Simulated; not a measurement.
Reactions of FH₈NSi₃, SMILES `N[SiH2][SiH](F)[SiH3]`.

Calculated with an electronic-structure code (gas phase, PBE0-D4/def2-TZVP geometries, no zero-point term in ΔE). CCSD(T)/CBS adds triple-zeta CCSD(T) − MP2 to the extrapolated MP2 energy (def2 sets, frozen cores). This one scheme is used for every species. DFT in def2-TZVPP. Open shells (•) are unrestricted, without spin–orbit coupling. For As outer-core shells are correlated without core-valence functions, which leaves a few kJ/mol of doubt a bond. Scalar relativity is left out up to krypton. One conformer a species, not always the lowest.

```
                                                                          reaction  CCSD(T)/CBS(def2) (eV)
`N[SiH2][SiH](F)[SiH3]` + `N[Si](O)(F)F` → `N[SiH2]O[Si](N)(F)F` + `F[SiH2][SiH3]`                   -1.43
                        `N[SiH2][SiH](F)[SiH3]` + H₂ → `F[SiH2][SiH3]` + `N[SiH3]`                   -0.27
                              `N[SiH2][SiH](F)[SiH3]` → `F[SiH2][SiH3]` + `N[SiH]`                       ?
                             `N[SiH2][SiH](F)[SiH3]` → `N[SiH2][SiH2]F` + `[SiH2]`                    2.43
          `N[SiH2][SiH](F)[SiH3]` + `O[AsH2]` → `[SiH3]O[AsH2]` + `N[SiH2][SiH2]F`                   -0.97
                              `N[SiH2][SiH](F)[SiH3]` → `N[SiH2][SiH3]` + `F[SiH]`                    1.99
                     `N[SiH2][SiH](F)[SiH3]` + CH₄ → `C[SiH2][SiH](F)[SiH3]` + NH₃                    0.45
                            `N[SiH2][SiH](F)[SiH3]` → `F[SiH][SiH3]`• + `N[SiH2]`•                       ?
                         `N[SiH2][SiH](F)[SiH3]` + H₂O → `N[SiH2][SiH](O)F` + SiH₄                   -1.14
                            `N[SiH2][SiH](F)[SiH3]` + H₂ → `N[SiH2][SiH2]F` + SiH₄                       ?
```

(1) Fill in the missing values. (Estimate.)

Largest T1 diagnostic: 0.015, for `N[SiH2]`•.

Results:

(1) The calculation gave: `N[SiH2][SiH](F)[SiH3]` → `F[SiH2][SiH3]` + `N[SiH]`: +1.52 eV; `N[SiH2][SiH](F)[SiH3]` → `F[SiH][SiH3]`• + `N[SiH2]`•: +3.31 eV; `N[SiH2][SiH](F)[SiH3]` + H₂ → `N[SiH2][SiH2]F` + SiH₄: -0.23 eV.

Wall-clock times of runs on species here (2 to 14 atoms): PBE0-D4/def2-TZVPP single point (21 runs), 0.05 to 7.5 s each on 2 to 4 threads, plus one NVIDIA H100 GPU for 2 of the runs; CCSD(T)/def2-TZVPP single point (21 runs), 0.1 s to 5.9 min each on 2 to 4 threads, plus one NVIDIA H100 GPU for 4 of the runs; PBE0-D4/def2-TZVP relaxation (21 runs), 0.15 s to 1.7 min each on 2 to 4 threads, plus one NVIDIA H100 GPU for 2 of the runs; PBE0-D4/def2-TZVP vibrational analysis (16 runs), 0.15 s to 2.7 min each on 2 to 4 threads. They ran on various AMD EPYC and Arm Neoverse processors (where recorded). Some hosts and some GPUs were shared with other jobs. The program was a development build.
